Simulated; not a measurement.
Gas-phase electronic energies from the program, PBE0-D4/def2-TZVP geometries. CCSD(T)/CBS adds triple-zeta CCSD(T) − MP2 to the extrapolated MP2 energy (def2 sets, frozen cores). Functionals use def2-TZVPP. B3LYP here is the variant with VWN-RPA as its local correlation; programs differ in this. For Ga outer-core shells are correlated without core-valence functions, which leaves a few kJ/mol of doubt a bond. Scalar relativity is left out up to krypton. One conformer a species, not always the lowest.

Consider the redistribution: `F[BH][GaH][F]` + `FC(F)(F)O[SiH3]` → `FBOC(F)(F)F` + `[F][GaH][SiH3]`.

(1) Is it downhill or uphill in electronic energy at CCSD(T)/CBS, and by how much? (Estimate.)

(2) What do these levels give: LDA (SPW92), B97M-V, B3LYP-D4, r2SCANh-D4, PBE, PBE0, LC-ωPBE, HF/def2-SVP, CCSD(T)/def2-TZVPP, HF/def2-QZVPP, SCS-MP2/def2-QZVPP, HF/CBS(def2)? (Best estimate.)

Largest T1 diagnostic among the species: 0.015.

Results:

(1) The program gave: Downhill: ΔE = -90.6 kJ/mol.

(2) The calculation gave: LDA (SPW92) -111.5, B97M-V -102.8, B3LYP-D4 -91.9, r2SCANh-D4 -99.9, PBE -101.9, PBE0 -101.8, LC-ωPBE -93.0, HF/def2-SVP -106.5, CCSD(T)/def2-TZVPP -93.4, HF/def2-QZVPP -86.7, SCS-MP2/def2-QZVPP -84.2, HF/CBS(def2) -86.6 kJ/mol.

At CCSD(T), def2-SVP lies −26.6 kJ/mol from the extrapolated value and def2-TZVPP −2.8 kJ/mol. Leaving LDA and LC-ωPBE aside and taking each functional with its dispersion term where it has one, the values, not all of them listed here, spread over 12.9 kJ/mol, from B97M-V to ωB97X-V. LDA lies −9.6 kJ/mol from PBE without D4.

Wall times of runs on species here (6 to 9 atoms): LC-wPBE/def2-TZVPP single point (2 runs), 1.8 to 2.6 s each; r2SCANh-D4/def2-TZVPP single point (4 runs), 2.6 to 5.5 s each; MP2/def2-QZVPP single point (4 runs), 8.5 to 19 s each; CCSD(T)/def2-TZVPP single point (4 runs), 29 s to 3.4 min each. They ran on 2 to 4 threads of Arm Neoverse V1 or Intel Xeon Platinum 8488C (where recorded). Some hosts were shared with other jobs. The program was a development build.
